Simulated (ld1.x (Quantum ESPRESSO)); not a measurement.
# Building the TM potential for Yb (PBEsol, scalar-relativistic).

Yb, norm-conserving Troullier–Martins (Kleinman–Bylander form), made with ld1.x (Quantum ESPRESSO) 7.5 (PBEsol, scalar-relativistic). Core [Kr], reference 4d10 4f14 5s2 5p6 5d0 6s2 6p0. Waves: 5p (bound): rc 1.50 bohr; 4d (bound): rc 0.95 bohr; 4f (bound): rc 1.25 bohr; 5s (bound): rc 1.80 bohr. Local part: the s channel. Core correction: a·sin(br)/r model core, default radius (core density twice the valence density).

Occupied shells without a wave of their own: 6s. They enter only through the test configuration that unscreens the potential, and ld1.x also counts them in the model core charge.

All-electron outer shells of the reference configuration (PBEsol, scalar-relativistic, ld1.x):

| shell | level (eV) | outermost node (bohr) | outermost maximum (bohr) |
| --- | --- | --- | --- |
| 4s | -459.63 | 0.25 | 0.46 |
| 4p | -337.91 | 0.26 | 0.48 |
| 4d | -177.80 | 0.24 | 0.49 |
| 5s | -54.97 | 0.58 | 1.07 |
| 5p | -27.46 | 0.62 | 1.24 |
| 6s | -3.94 | 1.46 | 3.28 |
| 4f | -3.06 | – | 0.49 |
| 6p | -1.08 | 1.81 | 4.66 |
| 5d | -0.68 | 0.70 | 2.12 |

Question: Does this generation succeed?

Answer: No. ld1.x (Quantum ESPRESSO) 7.5 stopped with "run_pseudo: Errors in PS-KS equation": the pseudo-atom solver did not find the valence states with the expected number of nodes, which is the usual sign of a ghost state. Before that it printed "Warning: n=3, l=2 expected 0 nodes, found 1".

Timing: the calculation behind this lasted 1.4 s of wall time on one thread (processor not recorded).
